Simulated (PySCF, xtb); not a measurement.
Relative energy of two structures of C2H6B2

Structure a is `BC(B)=C`, a singlet and structure b is a singlet given by its coordinates. Both are isolated molecules in the gas phase, relaxed with PBE0-D4/def2-SVP; the shapes shown needn't be the lowest conformers.

a (Å):

```xyz
10

C     0.9652    2.0227   -1.4039
C     1.3367    2.9567   -2.3198
B    -0.5191    2.0140   -0.9417
B     2.0546    1.0387   -0.8922
H    -1.2957    2.8245   -1.4015
H    -0.9227    1.2140   -0.1293
H     1.7989    0.1815   -0.0782
H     3.1885    1.1265   -1.3141
H     2.3668    3.0263   -2.6945
H     0.6245    3.6861   -2.7285
```

b (Å):

```yaml
atoms:
  - { symbol: C, position_ang: [1.5311, 1.6505, -0.9340] }
  - { symbol: C, position_ang: [2.0345, 2.8200, -1.3917] }
  - { symbol: B, position_ang: [-0.0210, 1.3966, -1.3413] }
  - { symbol: B, position_ang: [1.0912, 2.3559, -2.4631] }
  - { symbol: H, position_ang: [-0.7186, 1.9014, -0.4863] }
  - { symbol: H, position_ang: [-0.3804, 0.3454, -1.8208] }
  - { symbol: H, position_ang: [2.0748, 0.8573, -0.4037] }
  - { symbol: H, position_ang: [3.0025, 3.2940, -1.2334] }
  - { symbol: H, position_ang: [1.2723, 2.1042, -3.6261] }
  - { symbol: H, position_ang: [-0.2151, 2.4261, -2.1902] }
```

Close contacts (Å): C1–C2 1.35, C1–B3 1.62, C1–B4 1.74, C2–B4 1.50, B3–B4 1.85, C1–H7 1.10, C2–H8 1.09, B3–H5 1.21, B3–H6 1.21, B3–H10 1.35, B4–H9 1.20, B4–H10 1.34.

Problem. Estimate E(b) − E(a) at the level CCSD(T)/def2-SVP + ΔMP2/def2-TZVPP.

Solution. CCSD(T)/def2-SVP + ΔMP2/def2-TZVPP gives E(b) − E(a) = −0.35 kcal/mol, slightly favouring structure b, which is too small a margin to settle the true order.

How the difference moves with the method:

```json
{"level": "PBE0-D4/def2-SVP", "geometry": "PBE0-D4/def2-SVP", "E(b) − E(a) (kcal/mol)": "−9.21", "departure from the last row (kcal/mol)": "−8.86", "job, with rough time for the two": "optimisation, 11 min"}
{"level": "HF/def2-SVP", "geometry": "PBE0-D4/def2-SVP", "E(b) − E(a) (kcal/mol)": "+19.29", "departure from the last row (kcal/mol)": "+19.64", "job, with rough time for the two": "part of the CCSD(T) run"}
{"level": "MP2/def2-SVP", "geometry": "PBE0-D4/def2-SVP", "E(b) − E(a) (kcal/mol)": "−4.32", "departure from the last row (kcal/mol)": "−3.97", "job, with rough time for the two": "part of the CCSD(T) run"}
{"level": "CCSD(T)/def2-SVP", "geometry": "PBE0-D4/def2-SVP", "E(b) − E(a) (kcal/mol)": "−1.44", "departure from the last row (kcal/mol)": "−1.09", "job, with rough time for the two": "single point"}
{"level": "CCSD(T)/def2-SVP + ΔMP2/def2-TZVPP", "geometry": "PBE0-D4/def2-SVP", "E(b) − E(a) (kcal/mol)": "−0.35", "departure from the last row (kcal/mol)": "", "job, with rough time for the two": "single point, 62 s"}
```

The largest departure from CCSD(T)/def2-SVP + ΔMP2/def2-TZVPP is that of HF/def2-SVP, 19.64 kcal/mol. Levels run at GFN2-xTB geometries aren't shown. The last row adds to CCSD(T) the change of the MP2 difference between the two basis sets, here +1.09 kcal/mol.

With harmonic frequencies from PBE0-D4/def2-SVP (ideal gas, rigid rotor, one conformer each, 298.15 K, 1 atm): the zero-point term adds +1.58 kcal/mol; ΔH is +0.30 and ΔG +2.07 kcal/mol.

The correlated steps freeze 4 core orbitals. Mirror images aren't counted in ΔG. Run with PySCF 2.14.0; the last row on 2 threads of Intel(R) Xeon(R) Platinum 8259CL CPU @ 2.50GHz (Skylake/Cascade Lake) on a shared host.

Hardware: 14 timed runs behind this (inputs of 10 atoms), on 2 threads of Intel Xeon Platinum 8259CL (Skylake/Cascade Lake). The machines were shared with other jobs, which can slow a run.
